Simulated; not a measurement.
Program: an electronic-structure code. Geometries: PBE0-D4/def2-TZVP. ΔE: electronic, gas phase. CBS: MP2 limit from def2 TZ/QZ plus the TZ coupled-cluster correction, frozen cores. This one scheme is used for every species. Functionals use def2-TZVPP. B3LYP here is the variant with VWN-RPA as its local correlation; programs differ in this. For Br outer-core shells are correlated without core-valence functions, which leaves a few kJ/mol of doubt a bond. Scalar relativity is left out up to krypton. Each species was taken in one conformer, which may not be the lowest.

`CO[SiH](Br)O[SiH3]` + NH₃ → `CO[SiH](N)Br` + `O[SiH3]`  (ligand exchange at the Si–O bond)

`CO[SiH](Br)O[SiH3]`:

Cartesian coordinates in Å:
```
C 1.456 -1.379 1.541
O 0.684 -0.941 0.443
Si 0.707 0.545 -0.204
Br 0.298 2.042 1.392
O -0.436 0.620 -1.334
Si -2.064 0.676 -1.572
H 1.222 -2.429 1.716
H 1.217 -0.806 2.441
H 2.528 -1.288 1.336
H 2.013 0.882 -0.796
H -2.775 0.049 -0.431
H -2.488 2.091 -1.710
H -2.361 -0.062 -2.823
```

NH₃:

```xyz
4

N    -0.010   -0.256    0.118
H     0.920   -0.031   -0.215
H    -0.635   -0.182   -0.675
H    -0.274    0.469    0.773
```

`CO[SiH](N)Br`:

Z-matrix (Å, degrees):
```
C
O 1 1.411
H 1 1.091 2 108.0
H 1 1.094 2 111.0 3 -119.4
H 1 1.096 2 111.5 3 119.3
Si 2 1.631 1 124.5 3 -174.3
Br 6 2.229 2 107.6 1 -58.4
N 6 1.689 2 112.9 1 -177.4
H 6 1.479 2 110.0 1 59.5
H 8 1.007 6 120.8 2 -80.1
H 8 1.006 6 121.7 2 72.6
```

`O[SiH3]`:

Cartesian coordinates in Å:
```
O 0.612 0.336 -1.075
Si -0.098 -0.246 0.293
H 0.402 1.231 -1.342
H 0.264 0.565 1.488
H 0.403 -1.630 0.455
H -1.583 -0.256 0.181
```

```
             level  ΔE (kJ/mol)  difference from CCSD(T)/CBS
            PBE-D4         58.7                         -8.7
         r2SCAN-D4         64.9                         -2.5
           PBE0-D4         61.6                         -5.8
          B3LYP-D4         68.5                          1.1
           ωB97X-V         63.9                         -3.5
           ωB97M-V         63.3                         -4.1
            B2PLYP         64.8                         -2.6
               PBE         54.9                        -12.5
            r2SCAN         63.6                         -3.8
              PBE0         57.8                         -9.6
             B3LYP         62.5                         -4.9
     HF/def2-TZVPP         72.7                          5.3
    MP2/def2-TZVPP         65.9                         -1.5
SCS-MP2/def2-TZVPP         67.7                          0.3
   CCSD/def2-TZVPP         67.8                          0.4
CCSD(T)/def2-TZVPP         67.1                         -0.3
     HF/def2-QZVPP         74.4                          7.0
    MP2/def2-QZVPP         66.7                         -0.7
SCS-MP2/def2-QZVPP         68.4                          1.0
      HF/CBS(def2)         74.7                          7.3
     MP2/CBS(def2)         66.2                         -1.2
    CCSD/CBS(def2)         68.1                          0.7
       CCSD(T)/CBS         67.4                            0
```

Largest T1 diagnostic among the species: 0.011.

The D4 term adds +6.0 kJ/mol with B3LYP and +3.7 kJ/mol with PBE0; it sums over pairs of atoms, weighted by their polarisabilities, and B3LYP, whose exchange is more repulsive, gets the larger term. In def2-TZVPP, CCSD(T) changes the Hartree–Fock value by −5.6 kJ/mol (the triples alone add −0.7 kJ/mol) and MP2 changes it by −6.8 kJ/mol.

CCSD(T)/CBS has its own doubt, a few kJ/mol and more with outer-core shells, so smaller differences from it don't rank the levels.

Wall times of runs on species here (4 to 13 atoms): B97M-V/def2-TZVPP single point (2 runs), 1.2 to 3.5 s each on 2 threads; PBE0-D4/def2-TZVPP single point (4 runs), 0.46 to 7.5 s each on 2 threads, plus one NVIDIA H100 GPU for one of the runs; B3LYP-D4/def2-TZVPP single point (4 runs), 0.83 to 11 s each on 2 threads, plus one NVIDIA H100 GPU for one of the runs; wB97M-V/def2-TZVPP single point (4 runs), 1.9 to 22 s each on 2 threads, plus one NVIDIA H100 GPU for one of the runs; CCSD(T)/def2-QZVPP single point, 10 s on 2 threads; PBE0-D4/def2-TZVP relaxation (4 runs), 2.4 to 77 s each on 2 threads, plus one NVIDIA H100 GPU for 2 of the runs. The processor was AMD EPYC 7R13 (where recorded). Some hosts and some GPUs were shared with other jobs. The program was a development build.
